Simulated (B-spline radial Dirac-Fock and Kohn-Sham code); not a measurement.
## The free mendelevium atom: differential elastic cross section for electrons at 74.5 keV

Level of theory: relativistic (Dirac) partial waves in the static field of the Dirac-Fock atom with Furness-McCarthy exchange, without polarisation or absorption potentials; a radial finite-basis atomic code.

Input of the calculation (task.json; shells as n, l, electrons):

```json
{"items": [{
  "Z": 101,
  "q": 0,
  "cfg": [[1, 0, 2], [2, 0, 2], [2, 1, 6], [3, 0, 2], [3, 1, 6], [3, 2, 10], [4, 0, 2], [4, 1, 6], [4, 2, 10], [4, 3, 14], [5, 0, 2], [5, 1, 6], [5, 2, 10], [5, 3, 13], [6, 0, 2], [6, 1, 6], [7, 0, 2]],
  "A": 258,
  "rrms": 5.8921,
  "do": "elastic",
  "energies": [[74500.0, 0]],
  "theta": [0, 10, 20, 30, 40, 50, 60, 70, 80, 90, 100, 110, 120, 130, 140, 150, 160, 170, 180]
}]}
```

Command: `python xray2_run.py task.json out`

```csv
θ (°),dσ/dΩ (a₀²/sr),Sherman function
0,916,0.000
10,0.531,0.000
20,0.0568,-0.004
30,0.0137,0.015
40,0.00497,0.070
50,0.00235,0.123
60,0.00137,0.115
70,0.000931,0.021
80,0.000705,-0.132
90,0.000576,-0.300
100,0.000497,-0.444
110,0.000447,-0.539
120,0.000415,-0.575
130,0.000396,-0.556
140,0.000384,-0.492
150,0.000377,-0.394
160,0.000373,-0.273
170,0.000371,-0.140
180,0.000371,0.000
```

The total elastic cross section is 1.25 a₀², the first transport cross section 0.0122 a₀² and the second, weighted with (3/2) sin²θ, 0.0242 a₀². The mean deflection is ⟨1 − cos θ⟩ = 0.00982, and 0.22 % of the collisions scatter beyond 90°.

Values without a named source are computed, but for edge energies of neutral atoms, which are taken from tables.
